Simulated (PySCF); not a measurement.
PySCF was given this input:
```python
from pyscf import gto, scf, dft

mol = gto.Mole()
mol.atom = '''
    C     2.360070   -1.132414   -0.452046
    C     1.162565   -0.329413   -0.804168
    O     0.502304    0.013250    0.383465
    Si   -0.899198    0.838778    0.635128
    C    -2.375259   -0.053829   -0.032121
    H     2.868028   -1.410620   -1.359217
    H     2.171919   -2.022178    0.114463
    H     3.078229   -0.516783    0.083012
    H     1.402523    0.480098   -1.314769
    H     0.445572   -0.893389   -1.421992
    H    -0.714845    2.199583    0.111694
    H    -2.508778   -0.983716    0.327607
    H    -3.337124    0.530035    0.143190
    H    -2.353529   -0.038367   -1.174568
'''
mol.basis = 'sto-3g'
mol.charge = 0
mol.spin = 1
mol.verbose = 4
mol.build()

mf = dft.UKS(mol)
mf.xc = 'tpss'
mf.kernel()
g = mf.nuc_grad_method()
grad = g.kernel()
```

Question: What dipole moment does TPSS/STO-3G, gradient run with PySCF give?

Answer: 0.46 D

Question: Give the Mulliken (on the basis functions themselves) charges in atom order at the level TPSS/STO-3G, gradient.

Answer: C1 -0.22, C2 -0.05, O3 -0.37, Si4 0.62, C5 -0.39, H6 0.07, H7 0.08, H8 0.08, H9 0.08, H10 0.06, H11 -0.15, H12 0.08, H13 0.05, H14 0.05

Question: Predict the total energy from TPSS/STO-3G, gradient.

Answer: -478.6298 Eh

These values belong to the state on which the SCF converged, which isn't shown to be the lowest.

Question: Roughly what does it cost on one core?

Answer: very roughly 13 core-seconds.
